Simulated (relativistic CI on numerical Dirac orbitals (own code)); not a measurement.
## Pu LXVII: q coefficients

These numbers are calculated, not measured: Dirac-Coulomb-Breit CI, KLI orbitals optimised for each configuration, derivatives by finite differences, unscaled Slater integrals, QED left out (own radial code, finite nucleus).

CI space (outside the closed core [Ne] 3s2): 3p6.3d10, 3p6.3d9.4s, 3p6.3d9.4p, 3p6.3d9.4d, 3p5.3d10.4s, 3p6.3d9.4f, 3p5.3d10.4p, 3p6.3d8.4s2. Levels of other configurations are missing.

With x = (α/α₀)² − 1 an excitation energy changes as ω = ω₀ + qx; K = 2q/ω₀ is the relative enhancement. Terms are leading LS components, so labels can repeat.

Lowest level 3p6.3d10 1S_0.

| Level | ω₀ (cm⁻¹) | q (cm⁻¹) | K |
| --- | --- | --- | --- |
| 3p6.3d9.4s 3D_3 | 22728506 | -5.822e+06 | -0.512 |
| 3p6.3d9.4s 1D_2 | 22751314 | -5.815e+06 | -0.511 |
| 3p6.3d9.4p 3P°_2 | 23970348 | -5.462e+06 | -0.456 |
| 3p6.3d9.4p 3F°_3 | 23981919 | -5.465e+06 | -0.456 |
| 3p6.3d9.4s 3D_1 | 24413520 | -4.088e+06 | -0.335 |
| 3p6.3d9.4s 3D_2 | 24426490 | -4.087e+06 | -0.335 |
| 3p6.3d9.4p 3F°_2 | 25652391 | -3.737e+06 | -0.291 |
| 3p6.3d9.4p 3D°_1 | 25694938 | -3.721e+06 | -0.29 |
| 3p6.3d9.4p 3F°_4 | 26938477 | -1.269e+06 | -0.0942 |
| 3p6.3d9.4p 1D°_2 | 26955977 | -1.277e+06 | -0.0947 |
| 3p6.3d9.4p 1P°_1 | 26969202 | -1.277e+06 | -0.0947 |
| 3p6.3d9.4p 3D°_3 | 26996344 | -1.263e+06 | -0.0936 |
| 3p6.3d9.4p 3P°_0 | 28589100 | 474400 | 0.0332 |

At this charge energies of transitions that change n are usually good to better than 1 %, and those within a shell (Δn = 0) to a few per cent.
